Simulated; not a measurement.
Species: the curium ion Cm7+. Configuration: [Hg] 5f5 6p4 (the NIST ground configuration). Calculated with a radial shooting solver on a logarithmic mesh with Libxc functionals: scalar-relativistic Kohn-Sham, PBE, spin-polarised, spherical densities, finite nucleus; open shells are filled with parallel spins first (spin-orbit coupling, left out, can overturn this in heavy ions); Fermi nuclear charge, rms radius 5.8153 fm.

Unscreened Slater integrals over Kohn-Sham orbitals (eV). They are taken over the spin-up orbitals.

integral    value
F0(5f,5f)  23.035
F2(5f,5f)  11.788
F4(5f,5f)  7.8062
F6(5f,5f)  5.7697
F0(5f,6p)  18.434
F2(5f,6p)  8.3197
G2(5f,6p)  5.0073
G4(5f,6p)  3.8554
F0(5f,6s)  20.565
G3(5f,6s)  6.3071
F0(5f,5d)  25.997
F2(5f,5d)  12.817
F4(5f,5d)  8.3957
G1(5f,5d)  15.500
G3(5f,5d)  9.6506
G5(5f,5d)  6.9155
F0(6p,6p)  16.343
F2(6p,6p)  9.0478
F0(6p,6s)  17.510
G1(6p,6s)  11.117
F0(6p,5d)  19.620
F2(6p,5d)  6.9920
G1(6p,5d)  2.0656
G3(6p,5d)  2.0190
F0(6s,6s)  19.141
F0(6s,5d)  22.310
G2(6s,5d)  3.9342
F0(5d,5d)  30.633
F2(5d,5d)  16.258
F4(5d,5d)  11.107

Derived for the open shells (J is the average intra-shell exchange parameter used in DFT+U). 5f: F4/F2 = 0.662, F6/F2 = 0.489, J = (286 F2 + 195 F4 + 250 F6)/6435 = 0.9846 eV. 6p: J = F2/5 = 1.810 eV.

Time and hardware: the run behind this took 0.31 s on one thread (processor not recorded).
